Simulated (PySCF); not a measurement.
## Steps of a relaxation of [Eu(CN)2]+

[Eu(CN)2]+ (singlet in the valence; each metal's 4f electrons, 6 of them, lie in its core potential, out of spins and levels). PySCF 2.14.0, RKS r2SCAN, Eu lcecp-1-SVP with ECP52, C def2-SVP, N def2-SVP; non-relativistic Hamiltonian with scalar-relativistic core potentials where named; density fitting; no spin-orbit coupling. Origin of the start: displaced along the imaginary mode. Columns: position (Å) and force (eV/Å). Energies are counted from the last step; some of the 28 steps are shown. Forces carry noise of the integration grid, about 0.01 to 0.03 eV/Å.

Run from Python with OMP_NUM_THREADS=2. Where DIIS fails, smearing, a level shift and second-order steps follow.
It took 2 min on 2 threads of Arm Neoverse V1, on a shared host, from the converged density of the start.

```xyz
5
step 0  E = 0.755 eV
Eu   -0.0194    0.0260    0.0000    -0.30    0.39    0.00
C     0.1493   -0.2005    2.3719    -0.33    0.45    2.91
N    -0.0221    0.0297    3.5478     0.48   -0.65   -3.45
C     0.1493   -0.2005   -2.3719    -0.33    0.45   -2.91
N    -0.0221    0.0297   -3.5478     0.48   -0.65    3.45
```

```xyz
5
step 9  E = 0.072 eV
Eu   -0.5123    0.6883    0.0000    -0.02    0.01    0.00
C     0.2073   -0.2784    1.9333    -0.05    0.07    0.40
N     0.1664   -0.2235    3.1096     0.06   -0.08   -0.35
C     0.2073   -0.2784   -1.9333    -0.05    0.07   -0.40
N     0.1664   -0.2235   -3.1096     0.06   -0.08    0.35
```

```xyz
5
step 18  E = 0.009 eV
Eu   -0.6578    0.8837    0.0000     0.01   -0.02    0.00
C     0.1012   -0.1360    1.9068    -0.02    0.03    0.04
N     0.3451   -0.4636    3.0079     0.01   -0.02   -0.05
C     0.1012   -0.1360   -1.9068    -0.02    0.03   -0.04
N     0.3451   -0.4636   -3.0079     0.01   -0.02    0.05
```

Problem. Where does the relaxation end?

Solution. It converges at step 27 in C2v:
```xyz
5
step 27  E = 0
Eu   -0.7388    0.9925    0.0000
C     0.0557   -0.0749    1.8646
N     0.4311   -0.5792    2.8561
C     0.0557   -0.0749   -1.8646
N     0.4311   -0.5792   -2.8561
```

Problem. How did the contacts change?

Solution. 
```tsv
contact	start (Å)	end (Å)
Eu1–C2 (CN)	2.389	2.291
Eu1–C4 (CN)	2.389	2.291
```


No frequency check is given that shows the relaxed geometry to be a minimum. An lcecp potential fixes the number of 4f electrons, so in runs with it no electron can move into or out of that shell.
